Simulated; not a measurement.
Ho IV, 64 electrons, occupied as [Kr] 4d10 4f10 5s2 5p5.5 5f0.5 (fractional occupations, a model configuration).

Calculated with a radial shooting solver on a logarithmic mesh with Libxc functionals: scalar-relativistic Kohn-Sham, LDA (Slater exchange, Perdew-Wang correlation), spin-unpolarised, spherical densities, point nucleus.

Energy parts (eV):
total: -343020.42
kinetic: 370932.44
electron-nucleus: -838535.25
Hartree: 131681.37
exchange-correlation: -7098.98

Orbitals (lengths in bohr, moments of r in powers of bohr):
| orbital | occ. | eigenvalue (eV) | <r> |
|---|---|---|---|
| 1s | 2 | -55487.90 | 0.02075 |
| 2s | 2 | -9313.789 | 0.08815 |
| 2p | 6 | -8258.661 | 0.07809 |
| 3s | 2 | -2109.335 | 0.2301 |
| 3p | 6 | -1786.946 | 0.2291 |
| 3d | 10 | -1377.114 | 0.2080 |
| 4s | 2 | -446.3884 | 0.5187 |
| 4p | 6 | -340.1354 | 0.5497 |
| 4d | 10 | -196.5775 | 0.5949 |
| 5s | 2 | -84.5650 | 1.243 |
| 5p | 5.5 | -58.5916 | 1.439 |
| 4f | 10 | -39.8325 | 0.7780 |
| 5d | 0 | -28.1078 | 2.025 |
| 6s | 0 | -25.5865 | 2.938 |
| 5f | 0.5 | -10.8768 | 4.501 |

The highest occupied level is 5f at -10.877 eV. The configuration is held as typed, so some empty levels lie below it. Summed over all electrons, <r^2> = 43.40 bohr^2, which gives a Langevin (diamagnetic) susceptibility term of -34.4 x 10^-6 cm^3/mol. The density falls to 0.001 e/bohr^3 at r = 3.52 bohr.

Run time: the run behind this needed 0.13 s of wall time on one thread (processor not recorded).
